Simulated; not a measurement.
Basis sets compared for AlH2(iPr) (C₃H₉Al). The state is a singlet with charge 0. Geometry r2SCAN-D4/def2-SVP. The program on 4 threads of Intel Xeon 6975P-C on a shared host; times are rough, and most runs start from earlier orbitals.

Cartesian coordinates in Å:
```
Al 0.579 0.320 -1.792
H 0.964 -0.902 -2.743
H 0.899 1.810 -2.263
C -0.356 -0.014 -0.084
C -0.231 1.129 0.934
C -0.029 -1.375 0.548
H -1.423 -0.052 -0.405
H -0.522 2.104 0.509
H 0.804 1.232 1.302
H -0.867 0.953 1.821
H -0.665 -1.574 1.431
H -0.171 -2.211 -0.156
H 1.018 -1.419 0.898
```

B3LYP takes the VWN-RPA correlation.

Binding counts from free atoms (Al doublet, H doublet, C triplet) in the same basis, without a counterpoise term.

| level | functions | energy (Eh) | HOMO (eV) | LUMO (eV) | binding per atom (eV) | wall time |
| --- | --- | --- | --- | --- | --- | --- |
| HF/6-31G | 58 | -360.6501 | -9.98 | 1.22 | 2.68 | 0.2 s |
| HF/def2-TZVP | 184 | -360.7865 | -10.11 | 1.27 | 2.80 | 0.5 s |
| PBE-D4/def2-SVP | 105 | -361.6618 | -5.94 | -2.11 | 3.72 | 0.5 s |
| PBE-D4/def2-TZVP (with forces) | 184 | -361.8780 | -5.99 | -2.15 | 3.70 | 0.95 s |
| r2SCAN-D4/def2-TZVP | 184 | -362.0819 | -6.21 | -1.80 | 3.67 | 1.3 s |
| B3LYP-D4/6-31G | 58 | -362.1200 | -6.88 | -1.60 | 3.60 | 0.45 s |
| B3LYP-D4/def2-TZVP | 184 | -362.2376 | -7.01 | -1.60 | 3.67 | 1 s |
| PBE0-D4/def2-SVP | 105 | -361.7172 | -7.18 | -1.33 | 3.70 | 0.6 s |
| PBE0-D4/def2-TZVP | 184 | -361.9273 | -7.19 | -1.37 | 3.67 | 1 s |

Estimate the rows for PBE-D4/def2-TZVPD, r2SCAN-D4/def2-TZVPD, PBE0-D4/def2-TZVPD.


```json
{"level": "PBE-D4/def2-TZVPD", "functions": "235", "energy (Eh)": "-361.8787", "HOMO (eV)": "-6.00", "LUMO (eV)": "-2.17", "binding per atom (eV)": "3.70", "wall time": "1.1 s"}
{"level": "r2SCAN-D4/def2-TZVPD", "functions": "235", "energy (Eh)": "-362.0825", "HOMO (eV)": "-6.21", "LUMO (eV)": "-1.80", "binding per atom (eV)": "3.67", "wall time": "1.9 s"}
{"level": "PBE0-D4/def2-TZVPD", "functions": "235", "energy (Eh)": "-361.9279", "HOMO (eV)": "-7.19", "LUMO (eV)": "-1.39", "binding per atom (eV)": "3.67", "wall time": "1.5 s"}
```
